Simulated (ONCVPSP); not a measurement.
# Pu (Z = 94): ONCV pseudisation with PBE, scalar-relativistic reference atom.

ONCVPSP 4.0.1 was run on this input:

```
# ATOM AND REFERENCE CONFIGURATION
# atsym  z   nc   nv     iexc    psfile
  Pu 94.00   14    2        4      upf
#
#   n    l    f
    1    0    2.00
    2    0    2.00
    2    1    6.00
    3    0    2.00
    3    1    6.00
    3    2   10.00
    4    0    2.00
    4    1    6.00
    4    2   10.00
    4    3   14.00
    5    0    2.00
    5    1    6.00
    5    2   10.00
    6    0    2.00
    5    3    6.00
    6    1    6.00
#
# PSEUDOPOTENTIAL AND OPTIMIZATION
# lmax
    3
#
#   l,   rc,      ep,       ncon, nbas, qcut
    0    3.00    0.33    3    6    2.40
    1    2.75    0.00    4    8    4.30
    2    2.95    0.40    3    7    3.20
    3    1.45    0.00    3    8   11.90
#
# LOCAL POTENTIAL
# lloc, lpopt,  rc(5),   dvloc0
    4    5    1.45    0.00
#
# VANDERBILT-KLEINMAN-BYLANDER PROJECTORs
# l, nproj, debl
    0    2    1.10
    1    2    1.10
    2    1    2.20
    3    2    0.70
#
# MODEL CORE CHARGE
# icmod, fcfact, rcfact
    0    0.00    0.00
#
# LOG DERIVATIVE ANALYSIS
# epsh1, epsh2, depsh
   -3.00    5.00    0.02
#
# OUTPUT GRID
# rlmax, drl
    6.00    0.01
#
# TEST CONFIGURATIONS
# ncnf
    4
# nvcnf
#   n    l    f
    3
    5    3    6.00
    6    1    6.00
    7    0    2.00
#
    3
    5    3    6.00
    6    1    6.00
    7    0    1.00
#
    2
    5    3    5.00
    6    1    6.00
#
    4
    5    3    5.00
    6    1    6.00
    6    2    1.00
    7    0    2.00
#
```

Command:

```bash
oncvpsp.x < Pu.dat > Pu.out
```

The program printed (shortened: citation, most of the input echo, consistency checks and plot data are left out):

```
[... start of the log left out ...]
    5    1    6.00    -8.6801626E+00
    5    2   10.00    -4.3805268E+00
    6    0    2.00    -2.2936629E+00
    5    3    6.00    -5.5909004E-01
    6    1    6.00    -1.3133392E+00

Reference configufation results
  iterations    26
  all-electron total energy (Ha)   -2.95703861D+04

Begin loop to  construct optimized pseudo wave functions
and semi-local pseudopoentials for all angular momenta

WARNING wellstate: moderately localized bound state found for n= 7 l=  0
WARNING scattering state with energy  0.05000000
WARNING will be used for the first projector

   Wellstate for l =  0  n =  8
     eigenvalue =   0.0500
     asymptotic potential =   0.5500
     half-point radius =  5.6276

   Wellstate for l =  0  n =  9
     eigenvalue =   1.1500
     asymptotic potential =   1.6500
     half-point radius =  5.0791

Calculating optimized projector #   1

 for l=   0

    Fraction of norm inside rc  0.210367
    Optimizing pswf for qcut=   2.40 a_B^-1,  ecut=   2.88 Ha
    Residual kinetic energy error=  3.80D-04 Ha
 ERROR pspot:  first pseudo wave function has node,          program will stop
 ERROR pspot: try changing psp parameters for this l
```

The run stopped because the optimised pseudo-wave of the first projector has a node, so the radial equation cannot be inverted for a potential.

The run took about 0.49 s on one core of a shared server CPU.
